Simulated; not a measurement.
The numbers below are computed, except where a source is named.
Q: All-electron atom: Hs0.75+ in [Rn] 5f14 6d(up 3, down 3) 7s(up 0.75, down 0.5) (fractional occupations, a model configuration). Level of theory: scalar-relativistic Kohn-Sham, SCAN, spin-polarised, spherical densities, finite nucleus; meta-GGA in the generalised Kohn-Sham scheme; Fermi nuclear charge, rms radius 5.97 fm (estimated from 0.836 A^(1/3) + 0.57 fm) (a radial shooting solver on a logarithmic mesh with Libxc functionals). Some entries of the table are withheld. Estimate them.

| orbital | occ. | eigenvalue (eV) | <r> (bohr) | r(max) (bohr) |
|---|---|---|---|---|
| 1s up | 1 | -174300.0 | 0.01051 | 0.005801 |
| 1s down | 1 | -174300.0 | 0.01051 | 0.005801 |
| 2s up | 1 | -34901.43 | 0.04406 | 0.03680 |
| 2s down | 1 | -34901.43 | 0.04406 | 0.03680 |
| 2p up | 3 | -26886.74 | 0.04358 | 0.03346 |
| 2p down | 3 | -26886.74 | 0.04358 | 0.03346 |
| 3s up | 1 | -9275.349 | 0.1146 | 0.1059 |
| 3s down | 1 | -9275.348 | 0.1146 | 0.1059 |
| 3p up | 3 | -7119.398 | 0.1231 | 0.1132 |
| 3p down | 3 | -7119.397 | 0.1231 | 0.1132 |
| 3d up | 5 | -5702.042 | 0.1133 | 0.09365 |
| 3d down | 5 | -5702.040 | 0.1133 | 0.09365 |
| 4s up | 1 | -2602.445 | 0.2448 | 0.2348 |
| 4s down | 1 | -2602.444 | 0.2448 | 0.2348 |
| 4p up | 3 | -1902.492 | 0.2717 | 0.2594 |
| 4p down | 3 | -1902.490 | 0.2717 | 0.2594 |
| 4d up | 5 | -1360.117 | 0.2807 | 0.2621 |
| 4d down | 5 | -1360.114 | 0.2807 | 0.2621 |
| 4f up | 7 | -842.4384 | 0.2680 | 0.2222 |
| 4f down | 7 | -842.4344 | 0.2680 | 0.2222 |
| 5s down | 1 | -650.0733 | 0.4884 | 0.4710 |
| 5s up | 1 | -650.0629 | 0.4884 | 0.4709 |
| 5p down | 3 | -421.0943 | 0.5596 | 0.5352 |
| 5p up | 3 | -421.0839 | 0.5596 | 0.5352 |
| 5d down | 5 | -226.9932 | 0.6353 | 0.5897 |
| 5d up | 5 | -226.9907 | 0.6353 | 0.5897 |
| 6s up | 1 | -109.6991 | 1.031 | 0.9565 |
| 6s down | 1 | -109.6926 | 1.031 | 0.9565 |
| 6p up | 3 | -53.1470 | 1.304 | 1.163 |
| 6p down | 3 | -53.1360 | 1.304 | 1.163 |
| 5f up | 7 | -49.1717 | 0.8006 | 0.6679 |
| 5f down | 7 | -49.1633 | 0.8005 | 0.6679 |
| 7s up | 0.75 | -13.7617 | 2.634 | 2.299 |
| 7s down | 0.5 | -13.5066 | 2.624 | 2.280 |
| 6d up | 3 | -11.3024 | 2.010 | (1) |
| 6d down | 3 | -11.1999 | 2.002 | (2) |

A: 
(1) 6d up r(max) (bohr): 1.593
(2) 6d down r(max) (bohr): 1.590

Cost: the calculation behind this needed 0.43 s of wall time on one thread (processor not recorded).
